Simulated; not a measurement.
Two members of one family (Oligo(p-phenylene)), computed with an electronic-structure code in the gas phase. Binding counts from free atoms in the multiplicity of their measured ground term, without zero-point energy. Sets without diffuse functions give affinities that are too small. A dash marks a value that wasn't run or was left out as unsound. The structures are stationary points that may keep the symmetry of their start.

First: c1ccc(-c2ccc(-c3ccc(-c4ccc(-c5ccc(-c6ccc(-c7ccccc7)cc6)cc5)cc4)cc3)cc2)cc1 (singlet, charge 0, PBE-D4/def2-SVP geometry).

```xyz
72

C   -12.666   -5.260    4.536
C   -11.493   -6.020    4.678
C   -10.264   -5.509    4.238
C   -10.178   -4.228    3.646
C    -8.878   -3.688    3.181
C    -8.792   -2.873    2.028
C    -7.567   -2.365    1.588
C    -6.366   -2.644    2.281
C    -5.068   -2.105    1.816
C    -4.793   -1.936    0.439
C    -3.568   -1.429    0.001
C    -2.554   -1.062    0.916
C    -1.256   -0.523    0.450
C    -1.156    0.226   -0.746
C     0.070    0.732   -1.186
C     1.258    0.522   -0.450
C     2.556    1.061   -0.915
C     3.530    1.522    0.001
C     4.753    2.035   -0.438
C     5.067    2.104   -1.815
C     6.366    2.643   -2.280
C     7.003    3.707   -1.601
C     8.228    4.217   -2.042
C     8.877    3.687   -3.181
C    10.177    4.228   -3.647
C    10.498    4.266   -5.024
C    11.727    4.776   -5.464
C    12.664    5.262   -4.538
C    12.361    5.232   -3.167
C    11.133    4.720   -2.727
C     8.239    2.623   -3.858
C     7.013    2.114   -3.420
C     4.095    1.640   -2.731
C     2.869    1.134   -2.292
C     1.159   -0.224    0.747
C    -0.066   -0.734    1.184
C    -2.829   -1.228    2.292
C    -4.054   -1.738    2.731
C    -6.452   -3.457    3.435
C    -7.677   -3.968    3.872
C   -11.369   -3.475    3.512
C   -12.598   -3.985    3.951
H   -13.631   -5.661    4.882
H   -11.535   -7.025    5.125
H    -9.356   -6.126    4.328
H    -9.705   -2.648    1.455
H    -7.540   -1.722    0.695
H    -5.543   -2.246   -0.304
H    -3.376   -1.352   -1.081
H    -2.064    0.447   -1.324
H     0.103    1.340   -2.104
H     3.311    1.496    1.080
H     5.493    2.372    0.304
H     6.509    4.169   -0.734
H     8.675    5.072   -1.513
H     9.760    3.915   -5.761
H    11.949    4.803   -6.543
H    13.629    5.663   -4.884
H    13.092    5.600   -2.430
H    10.918    4.676   -1.648
H     8.735    2.159   -4.725
H     6.565    1.261   -3.949
H     4.301    1.695   -3.811
H     2.142    0.766   -3.032
H     2.071   -0.439    1.325
H    -0.094   -1.345    2.099
H    -2.083   -0.916    3.037
H    -4.246   -1.820    3.812
H    -5.535   -3.710    3.989
H    -7.708   -4.584    4.784
H   -11.325   -2.463    3.080
H   -13.509   -3.376    3.845
```

```
             level  HOMO (eV)  LUMO (eV)  gap (eV)  vertical IE (eV)  vertical EA (eV)  vertical triplet (eV)  binding per atom (eV)
   PBE-D4/def2-SVP      -5.09      -2.42      2.67              6.38              1.26                   2.55                   5.66
r2SCAN-D4/def2-SVP      -5.26      -2.40      2.86                 –                 –                      –                   5.47
 B3LYP-D4/def2-SVP      -5.64      -1.80      3.84                 –                 –                      –                   5.44
  PBE0-D4/def2-SVP      -5.90      -1.75      4.15              6.82              0.93                   3.03                   5.54
```

Second: c1ccc(-c2ccc(-c3ccc(-c4ccc(-c5ccc(-c6ccc(-c7ccc(-c8ccccc8)cc7)cc6)cc5)cc4)cc3)cc2)cc1 (singlet, charge 0, PBE-D4/def2-SVP geometry).

Cartesian coordinates in Å:
```
C -0.512 3.150 -16.311
C 0.714 3.147 -15.626
C 0.754 2.881 -14.251
C -0.431 2.613 -13.527
C -0.389 2.331 -12.071
C -1.426 2.759 -11.211
C -1.385 2.496 -9.839
C -0.307 1.789 -9.258
C -0.264 1.509 -7.804
C -0.798 2.421 -6.865
C -0.755 2.158 -5.493
C -0.180 0.968 -4.991
C -0.135 0.688 -3.538
C -0.247 -0.630 -3.040
C -0.205 -0.893 -1.668
C -0.045 0.147 -0.724
C 0.004 -0.132 0.728
C -0.752 -1.182 1.300
C -0.707 -1.445 2.672
C 0.101 -0.676 3.541
C 0.152 -0.958 4.994
C 1.338 -0.759 5.739
C 1.387 -1.026 7.109
C 0.253 -1.505 7.806
C 0.306 -1.789 9.258
C -0.471 -2.822 9.834
C -0.421 -3.089 11.205
C 0.409 -2.338 12.070
C 0.462 -2.623 13.524
C -0.688 -3.056 14.224
C -0.638 -3.325 15.598
C 0.565 -3.168 16.307
C 1.715 -2.739 15.626
C 1.664 -2.470 14.252
C 1.185 -1.307 11.494
C 1.135 -1.038 10.124
C -0.932 -1.704 7.061
C -0.980 -1.438 5.690
C 0.858 0.371 2.969
C 0.809 0.638 1.598
C 0.069 1.465 -1.223
C 0.022 1.729 -2.594
C 0.350 0.054 -5.931
C 0.312 0.319 -7.303
C 0.729 1.361 -10.119
C 0.690 1.627 -11.491
C -1.657 2.620 -14.231
C -1.697 2.885 -15.606
H -0.543 3.359 -17.392
H 1.649 3.362 -16.166
H 1.718 2.908 -13.720
H -2.274 3.325 -11.625
H -2.220 2.829 -9.203
H -1.238 3.366 -7.218
H -1.193 2.885 -4.793
H -0.388 -1.465 -3.744
H -0.279 -1.934 -1.319
H -1.404 -1.791 0.657
H -1.297 -2.281 3.078
H 2.250 -0.423 5.224
H 2.338 -0.896 7.648
H -1.099 -3.452 9.187
H -1.011 -3.924 11.611
H -1.643 -3.156 13.685
H -1.549 -3.651 16.123
H 0.605 -3.379 17.385
H 2.667 -2.622 16.170
H 2.580 -2.161 13.724
H 1.814 -0.678 12.143
H 1.724 -0.202 9.720
H -1.845 -2.039 7.575
H -1.931 -1.569 5.151
H 1.485 1.003 3.617
H 1.426 1.452 1.186
H 0.176 2.303 -0.518
H 0.130 2.766 -2.946
H 0.821 -0.875 -5.577
H 0.720 -0.423 -8.006
H 1.594 0.823 -9.700
H 1.507 1.264 -12.133
H -2.590 2.386 -13.696
H -2.663 2.876 -16.136
```

Q: Estimate the same table for the second.

A: 
| level | HOMO (eV) | LUMO (eV) | gap (eV) | vertical IE (eV) | vertical EA (eV) | vertical triplet (eV) | binding per atom (eV) |
| --- | --- | --- | --- | --- | --- | --- | --- |
| PBE-D4/def2-SVP | -5.06 | -2.45 | 2.62 | 6.25 | 1.38 | 2.51 | 5.67 |
| r2SCAN-D4/def2-SVP | -5.23 | -2.42 | 2.81 | – | – | – | 5.48 |
| B3LYP-D4/def2-SVP | -5.61 | -1.83 | 3.78 | 6.58 | 1.05 | – | 5.45 |
| PBE0-D4/def2-SVP | -5.86 | -1.78 | 4.08 | 6.72 | 1.02 | 3.04 | 5.56 |

Wall-clock times with 72 to 82 atoms in the input: r2SCAN-D4/def2-SVP single point (2 runs), 11 to 16 s each; B3LYP-D4/def2-SVP single point (4 runs), 13 to 20 s each; PBE-D4/def2-SVP single point (8 runs), 12 to 62 s each; PBE0-D4/def2-SVP single point (8 runs), 13 to 48 s each; PBE-D4/def2-SVP relaxation (2 runs), 88 s to 3.4 min each. They ran on one NVIDIA H100 GPU, with 2 to 4 threads of AMD EPYC 7R13. Launch command of the longest: `dft run in.yaml --threads 4 --pin off --events-out ev --progress --plain --max-ram 66560MiB --backend cuda --devices 0, --max-vram 37GiB`. The times give a sense of scale, and aren't a controlled comparison. The hosts and some GPUs were shared with other jobs. The program was a development build.
